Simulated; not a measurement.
Values are calculated unless marked as measured or tabulated.
Neutral oxygen, configuration [He] 2s2 2p4 (the NIST ground configuration). Code: a radial shooting solver on a logarithmic mesh with Libxc functionals. Model: non-relativistic Kohn-Sham, BLYP, spin-polarised, spherical densities, point nucleus; open shells are filled with parallel spins first.

Local quantities along the radius. ELF = 1/(1 + alpha^2) is the electron localisation function; alpha = (tau - tau_W)/tau_unif compares the Pauli kinetic energy density with that of the uniform gas (summed over spins); s = |grad rho|/(2 (3 pi^2)^(1/3) rho^(4/3)) is the reduced gradient.

| r (bohr) | ELF | alpha | s |
|---|---|---|---|
| 0.007805 | 1.000 | 0.003193 | 0.3984 |
| 0.00961 | 1.000 | 0.003320 | 0.4022 |
| 0.01193 | 1.000 | 0.003492 | 0.4070 |
| 0.0148 | 1.000 | 0.003717 | 0.4131 |
| 0.01837 | 1.000 | 0.004019 | 0.4207 |
| 0.02262 | 1.000 | 0.004413 | 0.4300 |
| 0.02807 | 1.000 | 0.004977 | 0.4421 |
| 0.03484 | 1.000 | 0.005785 | 0.4575 |
| 0.04324 | 1.000 | 0.006979 | 0.4773 |
| 0.05324 | 1.000 | 0.008739 | 0.5019 |
| 0.06607 | 1.000 | 0.01169 | 0.5349 |
| 0.08201 | 1.000 | 0.01680 | 0.5786 |
| 0.101 | 0.999 | 0.02593 | 0.6344 |
| 0.1253 | 0.998 | 0.04528 | 0.7121 |
| 0.1555 | 0.992 | 0.08990 | 0.8169 |
| 0.193 | 0.959 | 0.2057 | 0.9538 |
| 0.2376 | 0.791 | 0.5137 | 1.102 |
| 0.2949 | 0.357 | 1.343 | 1.181 |
| 0.3661 | 0.133 | 2.552 | 0.9688 |
| 0.4543 | 0.156 | 2.326 | 0.5235 |
| 0.5594 | 0.404 | 1.215 | 0.3234 |
| 0.6942 | 0.717 | 0.6290 | 0.3672 |
| 0.8616 | 0.838 | 0.4403 | 0.4953 |
| 1.069 | 0.863 | 0.3981 | 0.6549 |
| 1.317 | 0.843 | 0.4318 | 0.8480 |
| 1.634 | 0.767 | 0.5513 | 1.123 |
| 2.028 | 0.599 | 0.8176 | 1.532 |
| 2.497 | 0.352 | 1.357 | 2.149 |
| 3.099 | 0.131 | 2.575 | 3.230 |
| 3.846 | 0.032 | 5.468 | 5.262 |
| 4.773 | 0.006 | 13.35 | 9.493 |

On this mesh the ELF has minima near r = 0.41 bohr, which separate the shells, and maxima near 1.1 (0.86).

Cost: the run behind this took 0.11 s (wall time) on one thread (processor not recorded).
